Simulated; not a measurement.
Isolated molecules relaxed with PBE0-D4/def2-TZVP; ΔE leaves out vibrations. CCSD(T)/CBS adds triple-zeta CCSD(T) − MP2 to the extrapolated MP2 energy (def2 sets, frozen cores). This one scheme is used for every species, atoms too. DFT in def2-TZVPP. Open shells (•) are unrestricted, without spin–orbit coupling. Spin–orbit coupling would lower the free atoms: a little for B, C, O. One conformer a species, not always the lowest.

Reaction (atomization): `B/C(O)=C/C` → B• + 3 C• + 7 H• + O•

(1) What is ΔE at CCSD(T)/CBS? (Estimate.)

(2) What do these levels give: ωB97X-V, ωB97M-V, MP2/def2-TZVPP, SCS-MP2/def2-TZVPP, CCSD/def2-TZVPP, HF/CBS(def2)? (Estimate.)

Largest T1 diagnostic among the species: 0.014.

Answers

(1) The program gave: +4768.9 kJ/mol.

(2) The calculation gave: ωB97X-V 4781.0, ωB97M-V 4797.5, MP2/def2-TZVPP 4743.1, SCS-MP2/def2-TZVPP 4713.2, CCSD/def2-TZVPP 4589.9, HF/CBS(def2) 3559.2 kJ/mol.

From PBE to PBE0 (25 % exact exchange), in def2-TZVPP and without D4, ΔE moves by −85.2 kJ/mol: exact exchange takes away binding that semilocal exchange gives to molecules. In def2-TZVPP, CCSD(T) changes the Hartree–Fock value by +1106.3 kJ/mol (the triples alone add +70.1 kJ/mol) and MP2 changes it by +1189.4 kJ/mol; breaking electron pairs costs correlation energy, which Hartree–Fock lacks.

For atomizations the MP2-based limit and the directly extrapolated one differ by several kJ/mol either way, and by 10 to 25 for some Ge, Se and Sn compounds, so smaller differences from it don't rank the levels.

Wall times of runs on species here (12 atoms): PBE0-D4/def2-TZVPP single point, 2.7 s; wB97X-V/def2-TZVPP single point, 7.5 s; wB97M-V/def2-TZVPP single point, 11 s; PBE0-D4/def2-TZVP relaxation, 96 s; CCSD(T)/def2-TZVPP single point, 2.7 min. They ran on 4 threads of Arm Neoverse V1. The hosts were shared with other jobs. The program was a development build.
